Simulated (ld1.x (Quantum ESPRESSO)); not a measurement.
## phosphorus (P): RRKJ pseudisation with PBE, non-relativistic reference atom.

| Quantity | Value |
| --- | --- |
| Element | P |
| Generator | ld1.x (Quantum ESPRESSO) 7.5 |
| Type | norm-conserving RRKJ (Kleinman–Bylander form) |
| Functional | PBE |
| Relativity | non-relativistic |
| Frozen core | [He] |
| Valence charge | 13 |
| Reference configuration | 2s2 2p6 3s1.75 3p3.25 |
| Partial waves | 2s (bound): rc 0.65 bohr; 2p (bound): rc 0.55 bohr; 3d channel at 0.45 Ry: rc 0.55 bohr |
| Local potential | all-electron potential smoothed inside 0.50 bohr (lloc = -2) |
| Core correction | Bessel-smoothed model core inside 0.35 bohr |
| rho0 | 0.005 |

Occupied shells without a wave of their own: 3p, 3s. They enter only through the test configuration that unscreens the potential, and ld1.x also counts them in the model core charge.

All-electron outer shells of the reference configuration (PBE, non-relativistic, ld1.x):

```csv
shell,level (eV),outermost node (bohr),outermost maximum (bohr)
1s,-2078.20,–,0.07
2s,-173.45,0.14,0.42
2p,-124.89,–,0.36
3s,-14.08,0.66,1.58
3p,-5.66,0.64,1.83
```

What the tests gave:

| Quantity | Value |
| --- | --- |
| Cutoffs needed | over 300 Ry and over 300 Ry (the cutoffs (Ry, on a coarse ladder) from which the occupation-weighted sum of valence levels, in a spherical-Bessel basis at the reference potential, stays within 10 and 1 mRy of its value at 400 Ry) |
| Ghost test | no extra level below or beside the all-electron valence levels (s, p, d, f tested) (spherical-Bessel basis up to 400 Ry, 20 bohr box) |
| Largest excitation error | -431 meV (all-electron minus pseudo) for 2s2 2p6 3s2 3p1, out of 7 test configurations |

ld1.x takes every shell without a wave as core, so the model core holds the 3p, 3s electrons as well and exchange and correlation see them twice. This cancels in the reference configuration, but the file is broken for other ones, and its errors say nothing about a proper core correction.

Generation and tests took about 1.1 s on one core of a shared server CPU.
